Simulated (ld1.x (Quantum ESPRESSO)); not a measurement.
**PBEsol PAW dataset for Ba, scalar-relativistic all-electron reference.**

ld1.x (Quantum ESPRESSO) 7.5 was run on this input:

```
&input
   title='Ba', zed=56., rel=1, dft='PBESOL', iswitch=3,
   config='[Xe] 5d0 6s2 6p0',
   nld=3, rlderiv=3.20, eminld=-4.0, emaxld=5.0, deld=0.02
 /
 &inputp
   pseudotype=3, lpaw=.true., tm=.true., lloc=-1, rcloc=2.20,
   nlcc=.true., new_core_ps=.true., rcore=1.45,
   which_augfun='GAUSS', rmatch_augfun=1.95,
   file_pseudopw='Ba.UPF', file_wfcaegen='ae.wfc', file_wfcncgen='nc.wfc', file_beta='beta', file_chi='chi', file_wfcusgen='us.wfc'
 /
6
5S  1  0   2.00   0.00  2.40  2.85  0.0
6S  2  0   2.00   0.00  2.40  2.85  0.0
5P  2  1   6.00   0.00  2.50  2.95  0.0
6P  3  1   0.00   0.00  2.50  2.95  0.0
5D  3  2   0.00   0.00  2.15  2.55  0.0
5D  3  2   0.00   0.75  2.15  2.55  0.0
 &test
   configts(1)='5s2 5p6 5d0 6s2 6p0'
 /
```

Command:

```bash
ld1.x < Ba.in > Ba.out
```

Output (shortened: banner, matrices, multipoles, cross overlaps and the repeated all-electron block are left out):

```
Program LD1 v.7.5
     --------------------------- All-electron run ----------------------------

     Ba
     scalar relativistic calculation

     atomic number is 56.00
     dft =PBESOL   lsd =0 sic =0 latt =0  beta=0.20 tr2=1.0E-14
     Exchange-correlation= PBESOL
                           (   1   4  10   8   0   0   0)
     mesh =1251 r(mesh) =  99.44933 a.u. xmin = -7.00 dx = 0.01250
     1 Ry =  13.60569312 eV, c = 137.03599908

     n l     nl                  e(Ry)          e(Ha)          e(eV)
     1 0     1S 1( 2.00)     -2737.2946     -1368.6473    -37242.7898
     2 0     2S 1( 2.00)      -432.6795      -216.3397     -5886.9044
     2 1     2P 1( 6.00)      -388.0417      -194.0208     -5279.5762
     3 0     3S 1( 2.00)       -91.3165       -45.6583     -1242.4245
     3 1     3P 1( 6.00)       -77.0084       -38.5042     -1047.7523
     4 0     4S 1( 2.00)       -17.9031        -8.9516      -243.5845
     4 1     4P 1( 6.00)       -13.2869        -6.6435      -180.7778
     3 2     3D 1(10.00)       -56.2159       -28.1079      -764.8561
     5 0     5S 1( 2.00)        -2.4771        -1.2386       -33.7033
     5 1     5P 1( 6.00)        -1.3775        -0.6887       -18.7413
     4 2     4D 1(10.00)        -6.5862        -3.2931       -89.6093
     5 2     5D 1( 0.00)        -0.1491        -0.0745        -2.0282
     6 0     6S 1( 2.00)        -0.2386        -0.1193        -3.2466
     6 1     6P 1( 0.00)        -0.0904        -0.0452        -1.2294

     final scf error:  1.0E-14 reached in  25 iterations

     Etot =  -16264.727133 Ry,   -8132.363567 Ha, -221292.886106 eV

     Ekin =   17169.493435 Ry,    8584.746717 Ha,  233602.858751 eV
     Encl =  -39362.846359 Ry,  -19681.423179 Ha, -535558.808002 eV
     Eh   =    6317.105718 Ry,    3158.552859 Ha,   85948.601827 eV
     Exc  =    -388.479928 Ry,    -194.239964 Ha,   -5285.538681 eV

     normalization and overlap integrals

     s(1S/1S) =  1.000000  <r> =   0.0256  <r2> =    0.0009  r(max) =   0.0164
     s(2S/2S) =  1.000000  <r> =   0.1098  <r2> =    0.0142  r(max) =   0.0930
     s(2P/2P) =  1.000000  <r> =   0.0962  <r2> =    0.0113  r(max) =   0.0742
     s(3S/3S) =  1.000000  <r> =   0.2921  <r2> =    0.0975  r(max) =   0.2657
     s(3P/3P) =  1.000000  <r> =   0.2901  <r2> =    0.0975  r(max) =   0.2591
     s(4S/4S) =  1.000000  <r> =   0.6741  <r2> =    0.5127  r(max) =   0.6217
     s(4P/4P) =  1.000000  <r> =   0.7158  <r2> =    0.5827  r(max) =   0.6535
     s(3D/3D) =  1.000000  <r> =   0.2667  <r2> =    0.0839  r(max) =   0.2148
     s(5S/5S) =  1.000000  <r> =   1.6374  <r2> =    3.0154  r(max) =   1.4728
     s(5P/5P) =  1.000000  <r> =   1.9200  <r2> =    4.1879  r(max) =   1.6689
     s(4D/4D) =  1.000000  <r> =   0.8007  <r2> =    0.7451  r(max) =   0.6957
     s(5D/5D) =  1.000000  <r> =   3.5499  <r2> =   15.4255  r(max) =   2.4897
     s(6S/6S) =  1.000000  <r> =   4.7654  <r2> =   25.6518  r(max) =   4.1564
     s(6P/6P) =  1.000000  <r> =   6.3770  <r2> =   46.3946  r(max) =   5.4040

     ------------------------ End of All-electron run ------------------------

     --------------------- Generating PAW atomic setup --------------------

      Generating local potential from pseudized AE potential:
      Matching radius rcloc =   2.2000

      Local pseudo, rcloc= 2.225 Estimated cut-off energy=     5.04 Ry

      Computing core charge for nlcc:

       r > 1.45 : true rho core
      Core charge pseudized with two Bessel functions
      Integrated core pseudo-charge :  11.16
      Wfc-us  5S rcutus= 2.857  Estimated cut-off energy=     6.92 Ry
      Wfc-us  6S rcutus= 2.857  Estimated cut-off energy=    14.06 Ry
      Wfc-us  5P rcutus= 2.929  Estimated cut-off energy=     9.91 Ry
      Wfc-us  6P rcutus= 2.929  Estimated cut-off energy=    18.12 Ry
      Wfc-us  5D rcutus= 2.521  Estimated cut-off energy=    17.46 Ry
      Wfc-us  5D rcutus= 2.521  Estimated cut-off energy=    19.66 Ry

     Required augmentation: GAUSS   radius:    1.950000
     Message from routine us2paw:
     GAUSS augmentation functions are ususally harder than BESSEL; use BESSEL instead unless you have discontinuity in local potential

     Estimated PAW energy = -429.577690 Ryd

     ------------------- End of pseudopotential generation -------------------

     Computing logarithmic derivative in   3.21690
     Computing logarithmic derivative in   3.21690
     Computing the partial wave expansion
     R is outside the sphere for l=    0 j= 0.00
     R is outside the sphere for l=    0 j= 0.00
     R is outside the sphere for l=    1 j= 0.00
     R is outside the sphere for l=    1 j= 0.00
     R is outside the sphere for l=    2 j= 0.00
     R is outside the sphere for l=    2 j= 0.00

     ---------------------- Testing the pseudopotential ----------------------

     Ba
     scalar relativistic calculation

     atomic number is 56.00   valence charge is 10.00
     dft = SLA  PW   PSX  PSC   lsd =0 sic =0 latt =0  beta=0.20 tr2=1.0E-14
     mesh =1251 r(mesh) =  99.44933 xmin = -7.00 dx = 0.01250

     n l     nl             e AE (Ry)        e PS (Ry)    De AE-PS (Ry)
     1 0     5S   1( 2.00)       -2.47715       -2.47712       -0.00002
     2 1     5P   1( 6.00)       -1.37746       -1.37744       -0.00002
     3 2     5D   1( 0.00)       -0.14907       -0.14906       -0.00001
     2 0     6S   1( 2.00)       -0.23862       -0.23861       -0.00000
     3 1     6P   1( 0.00)       -0.09036       -0.09036       -0.00000

     eps = 3.4E-15  iter = 12

     Etot =  -16264.727133 Ry,   -8132.363567 Ha, -221292.886106 eV
     Etotps =  -429.577690 Ry,    -214.788845 Ha,   -5844.702217 eV

     Ekin =      90.028543 Ry,      45.014272 Ha,    1224.900735 eV
     Encl =    -170.661311 Ry,     -85.330655 Ha,   -2321.965423 eV
     Ehrt =      39.535061 Ry,      19.767531 Ha,     537.901910 eV
     Ecxc =    -388.479983 Ry,    -194.239992 Ha,   -5285.539439 eV
     (Ecc =     -20.861809 Ry,     -10.430905 Ha,    -283.839376 eV)

     ---------------------- End of pseudopotential test ----------------------
```

The ghost test of this file was not conclusive. Its overlap operator is not positive definite in a basis up to 400 Ry (lowest eigenvalue p -0.05), so the file is unfit for use: the generalised eigenproblem breaks down once the basis is large enough, and its test numbers describe a broken file.

Generation and configuration tests took about 1.4 s on one core of a shared server CPU.

Transferability test of the new file with ld1.x, input:

```
&input
   title='Ba', zed=56., rel=1, dft='PBESOL', iswitch=2,
   config='[Xe] 5d0 6s2 6p0'
 /
 &test
   file_pseudo='Ba.UPF', nconf=8,
   configts(1)='5s2 5p6 5d0 6s2 6p0',
   configts(2)='5s2 5p6 5d0 6s1 6p0',
   configts(3)='5s2 5p6 5d0 6s0 6p0',
   configts(4)='5s2 5p6 5d0 6s1.5 6p0',
   configts(5)='5s1 5p6 5d0 6s2 6p0',
   configts(6)='5s2 5p6 5d0 6s1 6p1',
   configts(7)='5s2 5p6 5d0.5 6s1.5 6p0',
   configts(8)='5s2 5p6 5d1 6s1 6p0'
 /
```

```bash
ld1.x < Ba.test.in > Ba.test.out
```

Pseudopotential blocks of its output, shortened (energy terms left out):

```
     ---------------------- Testing the pseudopotential ----------------------

     n l     nl             e AE (Ry)        e PS (Ry)    De AE-PS (Ry)
     1 0     5S   1( 2.00)       -2.47715       -2.47712       -0.00002
     2 1     5P   1( 6.00)       -1.37746       -1.37744       -0.00002
     3 2     5D   1( 0.00)       -0.14907       -0.14906       -0.00001
     2 0     6S   1( 2.00)       -0.23862       -0.23861       -0.00000
     3 1     6P   1( 0.00)       -0.09036       -0.09036       -0.00000

     eps = 4.9E-15  iter =  7

     Etot =  -16264.727133 Ry,   -8132.363567 Ha, -221292.886106 eV
     Etotps =  -429.577688 Ry,    -214.788844 Ha,   -5844.702193 eV

     ---------------------- End of pseudopotential test ----------------------

          ---------------------- Testing the pseudopotential ----------------------

     n l     nl             e AE (Ry)        e PS (Ry)    De AE-PS (Ry)
     1 0     5S   1( 2.00)       -2.89515       -2.89468       -0.00047
     2 1     5P   1( 6.00)       -1.79222       -1.79194       -0.00028
     3 2     5D   1( 0.00)       -0.52036       -0.52031       -0.00004
     2 0     6S   1( 1.00)       -0.55767       -0.55763       -0.00005
     3 1     6P   1( 0.00)       -0.36494       -0.36501        0.00007

     eps = 6.5E-15  iter = 11

     Etot =  -16264.331620 Ry,   -8132.165810 Ha, -221287.504874 eV
     Etotps =  -429.182151 Ry,    -214.591075 Ha,   -5839.320637 eV
     dEtot_ae =       0.395513 Ry
     dEtot_ps =       0.395537 Ry,   Delta E=      -0.000024 Ry

     ---------------------- End of pseudopotential test ----------------------

          ---------------------- Testing the pseudopotential ----------------------

     n l     nl             e AE (Ry)        e PS (Ry)    De AE-PS (Ry)
     1 0     5S   1( 2.00)       -3.38303       -3.38188       -0.00114
     2 1     5P   1( 6.00)       -2.27298       -2.27224       -0.00074
     3 2     5D   1( 0.00)       -0.94470       -0.94445       -0.00025
     2 0     6S   1( 0.00)       -0.89702       -0.89689       -0.00013
     3 1     6P   1( 0.00)       -0.65088       -0.65100        0.00011

     eps = 9.7E-15  iter = 15

     Etot =  -16263.604432 Ry,   -8131.802216 Ha, -221277.610978 eV
     Etotps =  -428.454996 Ry,    -214.227498 Ha,   -5829.427194 eV
     dEtot_ae =       1.122701 Ry
     dEtot_ps =       1.122692 Ry,   Delta E=       0.000009 Ry

     ---------------------- End of pseudopotential test ----------------------

          ---------------------- Testing the pseudopotential ----------------------

     n l     nl             e AE (Ry)        e PS (Ry)    De AE-PS (Ry)
     1 0     5S   1( 2.00)       -2.67634       -2.67615       -0.00019
     2 1     5P   1( 6.00)       -1.57539       -1.57527       -0.00011
     3 2     5D   1( 0.00)       -0.32696       -0.32695       -0.00001
     2 0     6S   1( 1.50)       -0.39427       -0.39426       -0.00002
     3 1     6P   1( 0.00)       -0.22347       -0.22350        0.00003

     eps = 9.1E-15  iter = 18

     Etot =  -16264.569351 Ry,   -8132.284676 Ha, -221290.739369 eV
     Etotps =  -429.419892 Ry,    -214.709946 Ha,   -5842.555269 eV
     dEtot_ae =       0.157782 Ry
     dEtot_ps =       0.157796 Ry,   Delta E=      -0.000014 Ry

     ---------------------- End of pseudopotential test ----------------------
```

The test run then stopped with an error in new_paw_hamiltonian: “negative rho”.
